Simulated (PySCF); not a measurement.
Here is a job for PySCF.
```python
from pyscf import gto, scf, dft

mol = gto.M(
    atom='''
C    -0.98064296   -0.44169372    0.33910862
C    -0.78671266    0.71385808   -0.37846853
N     0.54588291    0.89431659   -0.58365786
C     1.07915436   -0.16618464    0.02403332
N     0.22576324   -1.01314642    0.60084281
H    -1.90558721   -0.89219903    0.67960034
H    -1.51764997    1.41936128   -0.75583757
H     2.15092169   -0.33123172    0.04790212
''',
    basis='def2-tzvpd',
    charge=-1,
    verbose=3,
)

mf = dft.RKS(mol)
mf.xc = 'pbe0'
mf = mf.density_fit(auxbasis='def2-universal-jkfit')
mf.kernel()
```

Task: Predict the HOMO-LUMO gap from DF-PBE0/def2-TZVPD in PySCF.

Result: 5.13 eV. The anion's LUMO lies above zero energy, so it is unbound: its place, and with it this gap, depends on how diffuse the basis set is.

Task: What Mulliken (on the basis functions themselves) charges in atom order does DF-PBE0/def2-TZVPD give?

Result: C1 -0.19, C2 -0.19, N3 -0.55, C4 -0.15, N5 -0.55, H6 0.20, H7 0.20, H8 0.22

Task: Predict the nuclear repulsion energy from DF-PBE0/def2-TZVPD.

Result: 154.7323 Eh
